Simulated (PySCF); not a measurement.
C2H10Al2, singlet, at a GFN2-xTB geometry (such geometries of metal compounds can be far from the true shape); B3LYP5/6-31G* in PySCF.

Input for PySCF:
```python
from pyscf import gto, scf, dft

mol = gto.M(
    atom='''
Al    1.287365   -0.016426    0.228255
Al   -1.290837    0.015254    0.207815
C     0.022968    1.656875   -0.329130
H     0.895398    2.297034   -0.105114
H    -0.836912    2.318320   -0.118848
H     0.030359    1.546257   -1.432818
H     1.697506   -0.025620    1.723132
H     2.408771   -0.027181   -0.848588
C    -0.017654   -1.655080   -0.338355
H    -0.893513   -2.296398   -0.131703
H     0.838797   -2.317684   -0.117969
H    -0.007477   -1.538532   -1.441411
H    -1.724726    0.016430    1.696000
H    -2.394957    0.031845   -0.886672
''',
    basis='6-31g*',
    charge=0,
    spin=0,
    verbose=4,
)

mf = dft.RKS(mol)
mf.xc = 'b3lyp5'
mf.kernel()
```

Predict the main parts of the log of this PySCF run.


```
PySCF version 2.14.0

[INPUT] verbose = 4
[INPUT] num. atoms = 14
[INPUT] num. electrons = 48
[INPUT] charge = 0
[INPUT] spin (= nelec alpha-beta = 2S) = 0
[INPUT] symmetry False subgroup None
[INPUT] Mole.unit = angstrom
[INPUT] Symbol           X                Y                Z      unit          X                Y                Z       unit  Magmom
[INPUT]  1 Al     1.287365000000  -0.016426000000   0.228255000000 AA    2.432767272351  -0.031040641322   0.431339436563 Bohr   0.0
[INPUT]  2 Al    -1.290837000000   0.015254000000   0.207815000000 AA   -2.439328401455   0.028825882304   0.392713434576 Bohr   0.0
[INPUT]  3 C      0.022968000000   1.656875000000  -0.329130000000 AA    0.043403229629   3.131039972639  -0.621965559378 Bohr   0.0
[INPUT]  4 H      0.895398000000   2.297034000000  -0.105114000000 AA    1.692056992483   4.340765158814  -0.198636671858 Bohr   0.0
[INPUT]  5 H     -0.836912000000   2.318320000000  -0.118848000000 AA   -1.581534470362   4.380989869102  -0.224590170452 Bohr   0.0
[INPUT]  6 H      0.030359000000   1.546257000000  -1.432818000000 AA    0.057370195416   2.922002248192  -2.707633606347 Bohr   0.0
[INPUT]  7 H      1.697506000000  -0.025620000000   1.723132000000 AA    3.207821434806  -0.048414783311   3.256247556474 Bohr   0.0
[INPUT]  8 H      2.408771000000  -0.027181000000  -0.848588000000 AA    4.551917486795  -0.051364645792  -1.603598912592 Bohr   0.0
[INPUT]  9 C     -0.017654000000  -1.655080000000  -0.338355000000 AA   -0.033361225003  -3.127647914245  -0.639398282877 Bohr   0.0
[INPUT] 10 H     -0.893513000000  -2.296398000000  -0.131703000000 AA   -1.688494858739  -4.339563292999  -0.248882599784 Bohr   0.0
[INPUT] 11 H      0.838797000000  -2.317684000000  -0.117969000000 AA    1.585096604107  -4.379788003286  -0.222929101189 Bohr   0.0
[INPUT] 12 H     -0.007477000000  -1.538532000000  -1.441411000000 AA   -0.014129482233  -2.907404113879  -2.723872022935 Bohr   0.0
[INPUT] 13 H     -1.724726000000   0.016430000000   1.696000000000 AA   -3.259259779917   0.031048200227   3.204975507262 Bohr   0.0
[INPUT] 14 H     -2.394957000000   0.031845000000  -0.886672000000 AA   -4.525812810110   0.060178328437  -1.675567242320 Bohr   0.0

nuclear repulsion = 210.896527569099
number of shells = 48
number of NR pGTOs = 196
number of NR cGTOs = 84
basis = 6-31g*
ecp = {}

******** <class 'pyscf.dft.rks.RKS'> ********
method = RKS
initial guess = minao
damping factor = 0
level_shift factor = 0
DIIS = <class 'pyscf.scf.diis.CDIIS'>
diis_start_cycle = 1
diis_space = 8
diis_damp = 0
SCF conv_tol = 1e-09
SCF conv_tol_grad = None
SCF max_cycles = 50
direct_scf = True
direct_scf_tol = 1e-13
XC library pyscf.dft.libxc version 7.1.2
    S. Lehtola, C. Steigemann, M. J. T. Oliveira, and M. A. L. Marques,  SoftwareX 7, 1–5 (2018)
XC functionals = b3lyp5
    P. A. M. Dirac,  Math. Proc. Cambridge Philos. Soc. 26, 376 (1930)
    F. Bloch,  Z. Phys. 57, 545 (1929)
    A. D. Becke,  Phys. Rev. A 38, 3098 (1988)
    C. Lee, W. Yang, and R. G. Parr,  Phys. Rev. B 37, 785 (1988)
    B. Miehlich, A. Savin, H. Stoll, and H. Preuss,  Chem. Phys. Lett. 157, 200 (1989)
    S. H. Vosko, L. Wilk, and M. Nusair,  Can. J. Phys. 58, 1200 (1980)
radial grids:
    Treutler-Ahlrichs [JCP 102, 346 (1995); DOI:10.1063/1.469408] (M4) radial grids

becke partition: Becke, JCP 88, 2547 (1988); DOI:10.1063/1.454033
pruning grids: <function nwchem_prune>
grids dens level: 3
symmetrized grids: False
atomic radii adjust function: <function treutler_atomic_radii_adjust>
small_rho_cutoff = 0
Set gradient conv threshold to 3.16228e-05
Initial guess from minao.
tot grids = 164680
init E= -566.744648059986
  HOMO = -0.322591814038645  LUMO = -0.0350898992883213  gap/eV = 7.82333
cycle= 1 E= -566.845994057741  delta_E= -0.101  |g|= 0.435  |ddm|= 2.86
  HOMO = -0.246810606420699  LUMO = 0.0160326376878976  gap/eV = 7.15233
cycle= 2 E= -566.836116308943  delta_E= 0.00988  |g|= 0.475  |ddm|= 0.769
  HOMO = -0.279843800771679  LUMO = 0.000452381594552076  gap/eV = 7.62725
cycle= 3 E= -566.897185522804  delta_E= -0.0611  |g|= 0.0419  |ddm|= 0.419
  HOMO = -0.286539514530786  LUMO = 0.00181208670653277  gap/eV = 7.84645
cycle= 4 E= -566.897831845334  delta_E= -0.000646  |g|= 0.00511  |ddm|= 0.0704
  HOMO = -0.286533883367248  LUMO = 0.00150020160467124  gap/eV = 7.83781
cycle= 5 E= -566.897841434655  delta_E= -9.59e-06  |g|= 0.00176  |ddm|= 0.0102
  HOMO = -0.286227054896263  LUMO = 0.00160225773848044  gap/eV = 7.83223
cycle= 6 E= -566.897842598925  delta_E= -1.16e-06  |g|= 9.11e-05  |ddm|= 0.00258
  HOMO = -0.28622675614174  LUMO = 0.00160096101090401  gap/eV = 7.83219
cycle= 7 E= -566.89784260125  delta_E= -2.32e-09  |g|= 2.11e-05  |ddm|= 0.000153
  HOMO = -0.286226121512317  LUMO = 0.00160170597239384  gap/eV = 7.83219
cycle= 8 E= -566.897842601411  delta_E= -1.61e-10  |g|= 5.39e-06  |ddm|= 4.03e-05
  HOMO = -0.286227060697979  LUMO = 0.00160101032854065  gap/eV = 7.83220
Extra cycle  E= -566.897842601417  delta_E= -6.48e-12  |g|= 3.64e-06  |ddm|= 1.49e-05
converged SCF energy = -566.897842601417
```
